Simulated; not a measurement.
Results of a calculation; reference values are marked as such.
Question: Th0.25+, configuration [Rn] 6d(up 1, down 1) 7s(up 1, down 0.75) (fractional occupations, a model configuration). Level of theory: scalar-relativistic Kohn-Sham, PBE, spin-polarised, spherical densities, finite nucleus; Fermi nuclear charge, rms radius 5.7848 fm (a radial shooting solver on a logarithmic mesh with Libxc functionals). Some entries of the table are withheld. Estimate them.

orbital  occ.  eigenvalue (eV)  <r> (bohr)  <1/r> (bohr^-1)
1s up       1        -109911.5     0.01410            117.9
1s down     1        -109911.5     0.01410            117.9
2s up       1        -20385.21     0.05924            27.78
2s down     1        -20385.21     0.05924            27.78
2p up       3        -17072.28     0.05487            23.49
2p down     3        -17072.28     0.05487            23.49
3s up       1        -5110.661      0.1528            10.26
3s down     1        -5110.660      0.1528            10.26
3p up       3        -4185.053      0.1565            9.045
3p down     3        -4185.052      0.1565            9.045
3d up       5        -3351.714      0.1422            8.413
3d down     5        -3351.713      0.1422            8.413
4s up       1        -1285.977      0.3318            4.469
4s down     1        -1285.976      0.3318            4.469
4p up       3        -983.1476      0.3565            3.953
4p down     3        -983.1458      0.3565            3.953
4d up       5        -668.1317      0.3707            3.570
4d down     5        -668.1297      0.3707            3.570
4f up       7        -330.8758      0.3702            3.221
4f down     7        -330.8738      0.3702            3.221
5s up       1        -284.2981      0.6976            1.994
5s down     1        -284.2948      0.6976            1.994
5p up       3        -192.0112      0.7848            1.724
5p down     3        -192.0069      0.7848            1.724
5d up       5         -92.3328      0.9286            1.420
5d down     5         -92.3256      0.9286            1.421
6s up       1              (1)       1.535           0.8560
6s down     1              (2)       1.535           0.8560
6p up       3         -24.7578       1.877           0.6877
6p down     3         -24.7369       1.876           0.6882
7s up       1          -5.6813       3.987           0.3146
7s down  0.75          -5.5413       3.994           0.3143
6d up       1          -4.4540       3.087              (3)
6d down     1          -4.3569       3.077              (4)

Answer: 
(1) 6s up eigenvalue (eV): -47.2279
(2) 6s down eigenvalue (eV): -47.2172
(3) 6d up <1/r> (bohr^-1): 0.4169
(4) 6d down <1/r> (bohr^-1): 0.4188

Run time: the calculation behind this took 0.31 s of wall time on one thread (processor not recorded).
